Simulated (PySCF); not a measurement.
Species: C2H8N2OSi2.
Geometry (PBE0-D3(BJ)/def2-SVP, Å), atoms numbered from 1 in this order:
```
atom  x, y, z in Å
C1    -2.867    0.217   -0.274
O2    -1.468    0.258   -0.297
Si3   -0.454   -0.523    0.754
N4     1.123   -0.065    0.192
Si5    2.713   -0.490    0.710
C6     3.882    0.419   -0.419
N7     4.600    0.989   -1.129
H8    -3.254   -0.815   -0.355
H9    -3.279    0.667    0.648
H10   -3.250    0.790   -1.131
H11   -0.651   -2.006    0.698
H12   -0.693   -0.085    2.165
H13    1.074    0.573   -0.601
H14    3.020   -1.942    0.577
H15    3.029   -0.060    2.101
```

Computed, not measured: core-valence-separated Tamm–Dancoff BHandHLYP/aug-pcX-1 (pcseg-1 on H, def2-SVPD on Si) in PySCF, non-relativistic, gas phase, PBE0-D3(BJ)/def2-SVP geometry. Absolute energies from this functional tend to lie a few eV below measured edges; no shift was applied.

The lowest roots of each edge with f over 0.003 (five at most, numbered afresh; weaker and dark ones are left out), with transition dipoles (au) in the frame of the coordinates:

```tsv
root	edge	E (eV)	f	μx	μy	μz
1	C	282.97	0.0494	-0.0664	0.0338	-0.0398
2	C	283.04	0.0520	-0.0015	-0.0672	-0.0547
3	C	286.39	0.0112	0.0066	0.0246	-0.0308
4	C	286.71	0.0282	0.0632	0.0049	-0.0030
5	C	287.20	0.0117	-0.0382	0.0093	-0.0109
6	N	396.69	0.0629	-0.0631	0.0323	-0.0381
7	N	396.83	0.0627	0.0013	0.0623	0.0507
8	N	399.82	0.0042	-0.0205	0.0016	-0.0009
9	N	400.12	0.0295	-0.0165	0.0328	-0.0407
10	N	400.32	0.0087	-0.0001	-0.0231	-0.0188
11	O	532.66	0.0121	0.0031	0.0184	-0.0240
12	O	533.93	0.0142	-0.0321	-0.0051	0.0053
13	O	534.46	0.0142	-0.0307	0.0074	-0.0097
14	O	534.79	0.0085	-0.0047	-0.0158	-0.0195
15	O	534.81	0.0045	-0.0096	0.0158	-0.0024
```

Molecules are fixed in this frame and the field points along y. What effective strengths 3 f cos²θ do the roots have (θ between field and μ)?

root 1 (C6): 0.024, root 2 (C6): 0.094, root 3 (C6): 0.013, root 4 (C1): 0.001, root 5 (C6): 0.002, root 6 (N7): 0.030, root 7 (N7): 0.113, root 8 (N4): 0.000, root 9 (N4): 0.032, root 10 (N4): 0.016, root 11 (O2): 0.013, root 12 (O2): 0.001, root 13 (O2): 0.002, root 14 (O2): 0.010, root 15 (O2): 0.010. Root 7 is the strongest. Averaged over all orientations cos²θ is 1/3, which gives f back.

One conformer stands for the species.

Timing: the PySCF run behind this (15 atoms in its input) took 21 s of wall time on one thread of Intel Xeon 6975P-C, with a peak memory of 1.1 GiB. The host was shared with other jobs.
